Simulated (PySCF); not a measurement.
Point-charge models of `ClB(CC)Cl` (ethyldichloroborane) against its computed dipole.

Coordinates (PBE0-D3(BJ)/def2-SVP, Å) and charges (e) from the PBE0/pcSseg-1 density (PySCF):

```
atom       x       y       z  Mulliken      IAO  Hirshfeld  ESP-fitted
  C1  -1.224   0.190   0.244   -0.2764  -0.4029    -0.1184     -0.2372
  C2   0.029  -0.531  -0.234   -0.4821  -0.4146    -0.1462     +0.2044
  B3   1.391   0.221  -0.094   +0.4604  +0.1782    +0.1847     +0.1882
 Cl4   1.490   1.875   0.479   -0.1859  -0.0544    -0.0568     -0.1293
 Cl5   2.893  -0.584  -0.527   -0.1984  -0.0649    -0.0748     -0.1489
  H6  -1.157   0.445   1.313   +0.1210  +0.1401    +0.0359     +0.0547
  H7  -1.377   1.133  -0.301   +0.1219  +0.1409    +0.0350     +0.0529
  H8  -2.123  -0.428   0.104   +0.1220  +0.1420    +0.0421     +0.0534
  H9  -0.055  -0.806  -1.303   +0.1598  +0.1689    +0.0504     -0.0172
 H10   0.151  -1.506   0.274   +0.1577  +0.1667    +0.0482     -0.0211
```

Problem. Compute μ = Σ q r for each scheme (1 e·Å = 4.803 D) and compare with the dipole of the full density.

Solution. The full density gives (-1.46, -0.74, -0.14) D, 1.65 D in size; dipole vectors point from the negative to the positive end.

| scheme | μx | μy | μz | size (D) | share of the full size (%) | angle to the full dipole (°) |
| --- | --- | --- | --- | --- | --- | --- |
| Mulliken | -2.10 | -0.74 | -0.06 | 2.23 | 136 | 8 |
| IAO | -0.87 | -0.52 | -0.14 | 1.02 | 62 | 5 |
| Hirshfeld | -0.37 | -0.20 | -0.06 | 0.43 | 26 | 3 |
| ESP-fitted | -1.52 | -0.77 | -0.14 | 1.71 | 104 | 0 |

Problem. Which set comes closest?

Solution. Length of the difference vector: ESP-fitted 0.07 D, IAO 0.63 D, Mulliken 0.64 D, Hirshfeld 1.22 D. Closest: ESP-fitted. 

Problem. What is left for the Hirshfeld atoms' own dipoles?

Solution. The shares of the density sum to the whole, so what Σ q r misses lies in dipoles about the nuclei. The atomic dipoles sum to (-1.46, -0.74, -0.14) − (-0.37, -0.20, -0.06) = (-1.09, -0.54, -0.08) D, 1.22 D in size.

Problem. With the origin at the mean of the coordinates, (0.002, 0.001, -0.005) Å, which are the largest single terms, by size, of the ESP-fitted dipole along the direction of the full one?

Solution. Cl5 +1.62, Cl4 +1.37, B3 -1.20, C1 -1.12, H8 +0.53 D; all 10 atoms together +1.71 D. The single terms depend on the origin, their sum doesn't.

Problem. Give the size of the full dipole in other units.

Solution. 1.65 D = 0.648 au = 0.343 e·Å = 5.49 × 10⁻³⁰ C·m.

Geometry: PBE0-D3(BJ)/def2-SVP, one conformer, isolated molecule.

Conformer computed: `[CH3:1][CH2:2][B:3]([Cl:4])[Cl:5]`: C1–C2–B3–Cl4 -4°.

Cost: the PBE0/pcSseg-1 NMR shielding run behind this (10 atoms in its input) took 7.3 s on one thread (processor not recorded).
